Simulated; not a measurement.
Question: U78+, 14 electrons, occupied as [Ne] 3s2 3p2 (the NIST ground configuration). All-electron calculation, scalar-relativistic Kohn-Sham, r2SCAN, spin-polarised, spherical densities, finite nucleus; open shells are filled with parallel spins first (spin-orbit coupling, left out, can overturn this in heavy ions); meta-GGA in the generalised Kohn-Sham scheme; Fermi nuclear charge, rms radius 5.8571 fm. Program: a radial shooting solver on a logarithmic mesh with Libxc functionals. Some entries of the table are withheld. Estimate them.

orbital  occ.  eigenvalue (hartree)  r(max) (bohr)  <r^2> (bohr^2)
1s up       1             -4538.624       0.008127       0.0002617
1s down     1             -4538.028       0.008127       0.0002617
2s up       1             -1060.586        0.04804        0.003824
2s down     1             -1060.319        0.04805        0.003822
2p up       3             -926.9873        0.04094        0.003388
2p down     3             -926.4936        0.04096        0.003386
3s up       1             -428.4379         0.1309             (1)
3s down     1             -426.6646         0.1309             (2)
3p up       2             -389.7092         0.1317         0.02241
3p down     0             -387.9748         0.1316         0.02245
3d up       0             -363.2726         0.1053         0.01767
3d down     0             -361.8879         0.1050         0.01764
4s up       0             -226.0657            (3)         0.07531
4s down     0             -224.5061            (4)         0.07465

Answer: 
(1) 3s up <r^2> (bohr^2): 0.02179
(2) 3s down <r^2> (bohr^2): 0.02182
(3) 4s up r(max) (bohr): 0.2608
(4) 4s down r(max) (bohr): 0.2599

Timing: the run behind this took 0.1 s of wall time on one thread (processor not recorded).
